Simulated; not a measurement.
Trial structure: CH7FSi2 (intended: SMILES FC[SiH2][SiH3]), torsions set: F1-C2-Si3-Si4 = 0 deg, C2-Si3-Si4-H9 = -60 deg.

```xyz
11

F     -1.2062    -1.4560     0.6874
C     -1.1355    -0.1847     1.2237
Si     0.1118     0.8260     0.2713
Si     0.9942    -0.4220    -1.3570
H     -0.8252    -0.2481     2.2869
H     -2.1309     0.3002     1.1571
H      1.1796     1.2675     1.1804
H     -0.5522     1.9997    -0.3146
H      1.6582    -1.5933    -0.7663
H      1.9786     0.3763    -2.1023
H     -0.0724    -0.8656    -2.2667
```
Charge 0, spin multiplicity 1.

The numbers are results of PBE0/def2-TZVP, restricted, not measurements.

After 6 energy evaluations the energy has fallen by 3.28 kcal/mol and the intended bonds are there. The end point (Cs): first-order saddle, 84i cm⁻¹. The set torsions now read 0, -61°. The lowest imaginary mode moves mainly H5, H6, H7, H8. The symmetry of the start probably held the run here.
Followed downhill from there, the structure relaxes by a further 1.14 kcal/mol and now the bonds are those of the previous point (now against before: another conformation, F–C–Si–Si torsions 55° against 0°). The end point (C1): minimum. The set torsions now read 55, -65°.

Final geometry:
Bond lengths (Å): F1–C2 1.391, C2–Si3 1.902, C2–H5 1.095, C2–H6 1.095, Si3–Si4 2.342, Si3–H7 1.488, Si3–H8 1.491, Si4–H9 1.486, Si4–H10 1.488, Si4–H11 1.488; angles (°): F1–C2–Si3 110.5, F1–C2–H5 108.1, F1–C2–H6 108.1, Si3–C2–H5 111.2, Si3–C2–H6 111.0, H5–C2–H6 107.8, C2–Si3–Si4 111.2, C2–Si3–H7 109.4, C2–Si3–H8 106.9, Si4–Si3–H7 110.5, Si4–Si3–H8 110.4, H7–Si3–H8 108.4, Si3–Si4–H9 110.8, Si3–Si4–H10 109.7, Si3–Si4–H11 109.9, H9–Si4–H10 108.8, H9–Si4–H11 108.9, H10–Si4–H11 108.6.

Bonds are judged by distance (1.2 times the sum of covalent radii, 1.32 for bridging hydrogen, 1.5 where pieces are held stiffly; atoms across a flat four-ring of two O, N, S or halogen bridges, and doubly bridged s-block atoms, are not joined).
